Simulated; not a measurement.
A set of 12 reactions (group exchange), with CCSD(T)/CBS values in kJ/mol:

```json
{"reaction": "`B[SiH2]OCC` + `CCCl` → `CCC(C)Cl` + `B[SiH2]O`", "ΔE": "-55.7"}
{"reaction": "`B[SiH]([SiH3])Cl` + `BN` → `B[SiH](Cl)BN` + SiH₄", "ΔE": "6.3"}
{"reaction": "`[SiH3]OCS[SiH3]` + `[SiH3]/C=C/Cl` → `[SiH3]/C=C(\\[SiH3])Cl` + `[SiH3]OCS`", "ΔE": "61.9"}
{"reaction": "`[CH3][SnH2][SiH2]F` + `FC=C(F)F` → `CC(F)=C(F)F` + `F[SiH2][SnH3]`", "ΔE": "4.7"}
{"reaction": "`[SeH]C1=NCO1` + `CO[SiH2]F` → `CO[SiH](F)[SeH]` + `C1=NCO1`", "ΔE": "-98.9"}
{"reaction": "`B/C=C(\\C)O` + `O[SiH2]F` → `B[SiH](O)F` + `C=C(C)O`", "ΔE": "76.0"}
{"reaction": "`C=CCB(C)F` + `CCCCl` → `CB(F)CCl` + `C=CCCC`", "ΔE": "12.1"}
{"reaction": "`CBO[SiH](N)F` + `CBO` → `CBCBO` + `N[SiH](O)F`", "ΔE": "123.3"}
{"reaction": "`[NH2][AlH][SeH]` + `C=O` → `[NH2][AlH][CH]=O` + H₂Se", "ΔE": "140.9"}
{"reaction": "`CC[O][Ti]([F])([F])[F]` + `[OH][InH][Cl]` → `C[CH2][In]([OH])[Cl]` + `[OH][Ti]([F])([F])[F]`", "ΔE": "-39.5"}
{"reaction": "`CN[SiH2]N` + `CC(=N)O` → `C[SiH2]N` + `CNC(=N)O`", "ΔE": "49.8"}
{"reaction": "`[OH][Al]([OH])[Cl]` + `N[SiH3]` → `N[SiH2][Al]([OH])[Cl]` + H₂O", "ΔE": "130.4"}
```

Computed with an electronic-structure code on PBE0-D4/def2-TZVP structures; ΔE is electronic, products minus reactants. CCSD(T)/CBS adds triple-zeta CCSD(T) − MP2 to the extrapolated MP2 energy (def2 sets, frozen cores). This one scheme is used for every species. Double bonds are as drawn, so ΔE can hold a change between cis and trans. DFT in def2-TZVPP. def2 core potentials past Kr. For In, Se, Sn, Ti outer-core shells are correlated without core-valence functions, which leaves a few kJ/mol of doubt a bond. Scalar relativity is left out up to krypton. Each species was taken in one conformer, which may not be the lowest.

Give the mean, mean absolute and largest difference (level minus CCSD(T)/CBS, kJ/mol) for: PBE-D4, PBE0-D4, ωB97M-V, B2PLYP, PBE, r2SCAN, PBE0, MP2/def2-TZVPP, SCS-MP2/def2-TZVPP, CCSD/def2-TZVPP, CCSD(T)/def2-TZVPP, SCS-MP2/def2-QZVPP, HF/CBS(def2), MP2/CBS(def2). (Estimate.)

Computed: 
```tsv
level	mean	mean absolute	largest
PBE-D4	-2.3	7.4	-22.6
PBE0-D4	-1.1	5.6	-15.5
ωB97M-V	0.5	4.0	-7.8
B2PLYP	3.2	5.4	9.8
PBE	-1.6	7.6	-19.5
r2SCAN	1.3	5.0	-10.9
PBE0	-0.6	5.7	-12.4
MP2/def2-TZVPP	2.3	4.4	12.5
SCS-MP2/def2-TZVPP	3.2	3.8	15.0
CCSD/def2-TZVPP	1.3	3.1	6.8
CCSD(T)/def2-TZVPP	0.9	2.5	6.8
SCS-MP2/def2-QZVPP	2.8	3.0	13.5
HF/CBS(def2)	7.6	10.5	25.4
MP2/CBS(def2)	1.4	4.8	-9.8
```

The largest T1 diagnostic in the set is 0.023, for `[OH][Ti]([F])([F])[F]` (customary mark 0.02).

CCSD(T)/CBS is a level of theory with its own doubt, and the functionals carry their triple-zeta basis error, so these figures describe this set and don't rank the functionals.

Wall times of runs on species here (3 to 15 atoms): PBE-D4/def2-TZVPP single point (48 runs), 0.25 to 17 s each on 2 to 4 threads, plus one NVIDIA H100 GPU for 2 of the runs; wB97M-V/def2-TZVPP single point (48 runs), 0.55 to 35 s each on 2 to 4 threads, plus one NVIDIA H100 GPU for 2 of the runs; MP2/def2-QZVPP single point (40 runs), 3.9 to 35 s each on 2 to 4 threads, plus one NVIDIA H100 GPU for 3 of the runs; PBE0-D4/def2-TZVP vibrational analysis (38 runs), 0.8 s to 5.3 min each on 2 to 4 threads, plus one NVIDIA H100 GPU for one of the runs. They ran on various AMD EPYC, Arm Neoverse and Intel Xeon processors (where recorded). Some hosts and some GPUs were shared, and the program was a development build.
